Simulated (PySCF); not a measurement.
Lr⁶²⁺: ionisation energy

Lr⁶²⁺ [Kr] 4d5 [4d3/2^4 4d5/2^1, M_J = 5/2] → Lr⁶³⁺ [Kr] 4d4 [4d3/2^4, M_J = 0], as a difference of total energies. Computed with PySCF 2.14 in an uncontracted even-tempered set (16 s from 11 bohr⁻², ratio 2.8; 14 p from 15 bohr⁻², ratio 2.8; 9 d from 15 bohr⁻², ratio 2.8; 3 f from 57 bohr⁻², ratio 3), with the two-component X2C-1e Hamiltonian. Correlated levels: [Ar] 3d10 frozen; the 88 highest virtual spinors dropped. "Screened" scales the spin-orbit matrix elements by Boettger's factors to mimic the two-electron term; Breit and QED terms are absent.

```tsv
method	ionisation energy (eV)
GHF (spin-free)	4223.8
GMP2 (spin-free)	4223.6
GHF (screened spin-orbit)	4163.2
GMP2 (screened spin-orbit)	4162.9
```

Breit and QED terms and the two-electron picture change are absent.

The spin-free rows relax to the high-spin LS determinant and lack the spin-orbit shift.

The labels give the starting determinants; with spin-orbit coupling the two ends relaxed to ⟨J²⟩ = 8.75, ⟨L²⟩ = 7.54, ⟨S²⟩ = 2.86 and ⟨J²⟩ = 0.00, ⟨L²⟩ = 2.78, ⟨S²⟩ = 2.78.

For comparison: 4165 ± 15 eV (theoretical estimate listed by NIST; NIST Atomic Spectra Database, ionization energies).
